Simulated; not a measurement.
Relaxation of F3H5O2W (11 atoms, charge 0, multiplicity 1), to a largest force component of 0.03 eV/Å in at most 50 steps.

Method: RKS PBE0-D4/def2-SVP.

```xyz
11
Properties=species:S:1:pos:R:3
W -0.076 -0.223 -0.050
F -0.262 0.149 1.771
F 1.673 -0.696 0.523
H 0.847 1.128 -0.353
F -1.944 -0.216 0.058
H 0.215 -1.778 -0.640
O -0.339 0.116 -1.867
H -0.152 0.839 -2.472
O 1.694 1.987 1.351
H 2.334 1.263 1.374
H 1.091 1.751 2.090
```

Problem. Where does it end, and by what steps?

Solution. It did not converge within its limit. After 49 steps the energy has fallen by 0.461 eV; H8 moved furthest, 2.06 Å.

| step | energy less start (eV) | largest force component (eV/Å) | accepted |
| --- | --- | --- | --- |
| 0 | 0.0000 | 0.920 | yes |
| 2 | -0.0989 | 0.778 | yes |
| 4 | -0.1242 | 0.138 | yes |
| 6 | -0.1316 | 0.103 | yes |
| 8 | -0.1353 | 0.144 | yes |
| 10 | -0.1367 | 0.071 | yes |
| 12 | -0.1377 | 0.104 | yes |
| 14 | -0.1385 | 0.108 | yes |
| 16 | -0.1395 | 0.179 | yes |
| 18 | -0.1417 | 0.071 | yes |
| 20 | -0.1423 | 0.032 | yes |
| 22 | -0.1436 | 0.330 | no |
| 24 | -0.1460 | 0.086 | yes |
| 26 | -0.1480 | 0.119 | yes |
| 28 | -0.1495 | 0.071 | yes |
| 30 | -0.1510 | 0.086 | yes |
| 32 | -0.1519 | 0.471 | no |
| 34 | -0.1549 | 0.310 | yes |
| 36 | -0.1627 | 0.584 | yes |
| 38 | -0.1783 | 0.932 | yes |
| 40 | -0.2371 | 0.419 | yes |
| 42 | -0.3026 | 1.004 | yes |
| 44 | -0.3757 | 0.450 | yes |
| 46 | -0.4145 | 0.158 | yes |
| 48 | -0.4602 | 0.540 | yes |
| 49 | -0.4612 | 0.861 | yes |

```xyz
11
Properties=species:S:1:pos:R:3
W -0.440 -0.527 0.190
F -1.806 -0.686 1.461
F 0.631 -1.248 1.567
H 0.028 0.800 1.142
F -1.850 -0.765 -1.009
H 0.501 -1.763 -0.516
O 0.302 0.600 -1.057
H 0.971 1.301 -0.811
O 2.148 2.212 -0.107
H 2.800 1.608 0.329
H 1.795 2.788 0.597
```

Run time: 3.4 min on 4 threads of AMD EPYC 7R43 64-Core Processor (Zen 3), on a shared host, peak memory 0.34 GiB.
